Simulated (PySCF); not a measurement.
Relativistic terms along the 10-electron series

Hartree-Fock calculated with PySCF 2.14 for the closed shells 1s1/2, 2s1/2, 2p1/2, 2p3/2, each ion in its own even-tempered s, p basis with a Gaussian nucleus. DC is four-component Dirac-Coulomb; Gaunt and Breit enter at first order (for levels, after relaxing the spinors in their mean field); X2C-1e keeps the bare 1/r₁₂; QED is absent.

Interval 3p3/2 − 3p1/2 (empty levels) in eV:

```
  ion  bare X2C-1e  screened X2C-1e       DC  DC+Breit  bare/DC+Breit  screened/DC+Breit
 Al³⁺      0.03546          0.03000  0.02912   0.02744          1.292              1.093
Sc¹¹⁺       0.9505           0.8594   0.8495    0.8199          1.159              1.048
Cu¹⁹⁺        4.980            4.632    4.602     4.486          1.110              1.033
Sr²⁸⁺        18.02            17.05    16.99     16.66          1.082              1.024
Cd³⁸⁺        52.96            50.67    50.57     49.79          1.064              1.018
La⁴⁷⁺        116.2            111.9    111.9     110.4          1.053              1.014
Gd⁵⁴⁺        197.9            191.2    191.3     189.0          1.047              1.012
 W⁶⁴⁺        388.7            377.1    377.7     373.6          1.040              1.009
At⁷⁵⁺        753.4            732.9    735.1     727.8          1.035              1.007
No⁹²⁺         1893             1846     1856      1839          1.030              1.004
```

The bare one-electron operator overshoots most at low Z (ratio 1.29 for Al³⁺, 1.03 for No⁹²⁺), because the two-electron spin-orbit terms, set mainly by the inner electrons, fall against the nuclear term as σ/Z; here (ratio − 1) × Z is 3.8 for the first ion and 3.0 for the last. From Z = 21 to 102 the DC+Breit interval grows as Z to the power 4.88.

Run times: 10 timed runs behind this took 86 s to 3.6 min of wall time each (median 2.1 min), on one thread of various Arm Neoverse and Intel Xeon processors. The hosts were shared with other jobs, which can slow a run.
